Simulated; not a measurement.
Reaction (isomerisation): `CB1CN1` → `BNC=C`

Isolated molecules relaxed with PBE0-D4/def2-TZVP; ΔE leaves out vibrations. CCSD(T)/CBS adds triple-zeta CCSD(T) − MP2 to the extrapolated MP2 energy (def2 sets, frozen cores). Functionals use def2-TZVPP. B3LYP here is the variant with VWN-RPA as its local correlation; programs differ in this. One conformer a species, not always the lowest.

```json
{"level": "BLYP-D4", "ΔE (kcal/mol)": "-15.8", "difference from CCSD(T)/CBS": "-3.0"}
{"level": "r2SCAN0-D4", "ΔE (kcal/mol)": "-10.0", "difference from CCSD(T)/CBS": "2.8"}
{"level": "ωB97M-V", "ΔE (kcal/mol)": "-10.7", "difference from CCSD(T)/CBS": "2.1"}
{"level": "B2PLYP", "ΔE (kcal/mol)": "-13.7", "difference from CCSD(T)/CBS": "-0.9"}
{"level": "PBE", "ΔE (kcal/mol)": "-9.7", "difference from CCSD(T)/CBS": "3.1"}
{"level": "r2SCAN", "ΔE (kcal/mol)": "-10.9", "difference from CCSD(T)/CBS": "1.9"}
{"level": "PBE0", "ΔE (kcal/mol)": "-9.0", "difference from CCSD(T)/CBS": "3.8"}
{"level": "B3LYP", "ΔE (kcal/mol)": "-14.3", "difference from CCSD(T)/CBS": "-1.5"}
{"level": "r2SCANh", "ΔE (kcal/mol)": "-10.5", "difference from CCSD(T)/CBS": "2.3"}
{"level": "LC-ωPBE", "ΔE (kcal/mol)": "-5.6", "difference from CCSD(T)/CBS": "7.2"}
{"level": "MP2/def2-SVP", "ΔE (kcal/mol)": "-10.6", "difference from CCSD(T)/CBS": "2.2"}
{"level": "CCSD/def2-SVP", "ΔE (kcal/mol)": "-12.9", "difference from CCSD(T)/CBS": "-0.1"}
{"level": "CCSD(T)/def2-SVP", "ΔE (kcal/mol)": "-13.2", "difference from CCSD(T)/CBS": "-0.4"}
{"level": "MP2/def2-TZVPP", "ΔE (kcal/mol)": "-11.1", "difference from CCSD(T)/CBS": "1.7"}
{"level": "CCSD(T)/def2-TZVPP", "ΔE (kcal/mol)": "-13.3", "difference from CCSD(T)/CBS": "-0.5"}
{"level": "SCS-MP2/def2-QZVPP", "ΔE (kcal/mol)": "-13.0", "difference from CCSD(T)/CBS": "-0.2"}
{"level": "CCSD(T)/CBS", "ΔE (kcal/mol)": "-12.8", "difference from CCSD(T)/CBS": "0"}
```

Largest T1 diagnostic among the species: 0.013.

From r2SCAN to r2SCAN0 (25 % exact exchange), in def2-TZVPP and without D4, ΔE moves by +0.9 kcal/mol. In def2-TZVPP, CCSD(T) changes the Hartree–Fock value by +5.1 kcal/mol (the triples alone add −0.1 kcal/mol) and MP2 changes it by +7.3 kcal/mol.

CCSD(T)/CBS has its own doubt, a few kJ/mol and more with outer-core shells, so smaller differences from it don't rank the levels.

Wall times of runs on species here (10 atoms): BLYP-D4/def2-TZVPP single point (2 runs), 1.1 to 2.4 s each; PBE0-D4/def2-TZVPP single point (2 runs), 1.3 to 2.8 s each; r2SCAN0-D4/def2-TZVPP single point (2 runs), 1.9 to 4.6 s each; wB97M-V/def2-TZVPP single point (2 runs), 3.9 to 12 s each; MP2/def2-QZVPP single point (2 runs), 9 to 26 s each; PBE0-D4/def2-TZVP vibrational analysis (2 runs), 56 s to 2 min each. They ran on 2 to 4 threads of AMD EPYC 7R43 or Arm Neoverse V1. The hosts were shared with other jobs. The program was a development build.
